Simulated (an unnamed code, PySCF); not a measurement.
Species: SnCl2, net charge 0, triplet state. 
Coordinates optimised at B3LYP-D3(BJ)/def2-TZVP (unnamed code):
SMILES: [Cl][Sn][Cl]
```xyz
3

Sn    -0.0188     0.0059     0.4882
Cl     1.3430     1.5678    -0.6865
Cl    -1.2878    -1.5852    -0.7495
```
Charge 0, spin multiplicity 3.

Wanted: vertical ionisation energy (to the doublet state of charge +1; each state is the SCF solution reached for its spin), in eV. Frozen core in correlated methods unless marked; unrestricted references for open shells; no spin-orbit coupling. Frozen are the shells of the preceding noble gas and the d and f shells that filled before the atom's block. Elements after Kr use the def2 effective core potentials (scalar-relativistic). CBS marks a two-point X^-3 extrapolation of the correlation energy; Hartree-Fock from the larger set. [CCSD(T)-MP2]/basis is that difference in the basis named.

```
level                                                          program  vertical ionisation energy (eV)
-------------------------------------------------------------  -------  -------------------------------
HF/def2-TZVPPD                                                 unnamed                              ___
HF/def2-QZVPPD                                                 unnamed                              ___
SVWN5/def2-TZVPD                                               unnamed                             7.16
r2SCAN/def2-TZVPD                                              unnamed                             7.29
PBE0/def2-TZVPD                                                unnamed                              ___
M06-2X/def2-TZVPD                                                PySCF                              ___
wB97M-V/def2-TZVPD                                             unnamed                             7.29
wB97X-V/def2-TZVPD                                             unnamed                             7.26
MP2/def2-TZVPPD                                                unnamed                             7.32
RI-MP2/def2-QZVPPD                                             unnamed                             7.35
RI-MP2/CBS(def2-TZVPPD,def2-QZVPPD)                            unnamed                             7.38
SCS-MP2/def2-SVPD                                              unnamed                             7.24
SCS-MP2/def2-TZVPPD                                            unnamed                              ___
CCSD(T)/def2-TZVPPD                                            unnamed                             7.26
RI-MP2/CBS(def2-TZVPPD,def2-QZVPPD)+[CCSD(T)-MP2]/def2-TZVPPD  unnamed                             7.32
```

**Question.** Fill in the missing entries.

**Answer.** 
- HF/def2-TZVPPD, vertical ionisation energy (eV): 7.20
- HF/def2-QZVPPD, vertical ionisation energy (eV): 7.18
- PBE0/def2-TZVPD, vertical ionisation energy (eV): 7.27
- M06-2X/def2-TZVPD, vertical ionisation energy (eV): 7.41
- SCS-MP2/def2-TZVPPD, vertical ionisation energy (eV): 7.25
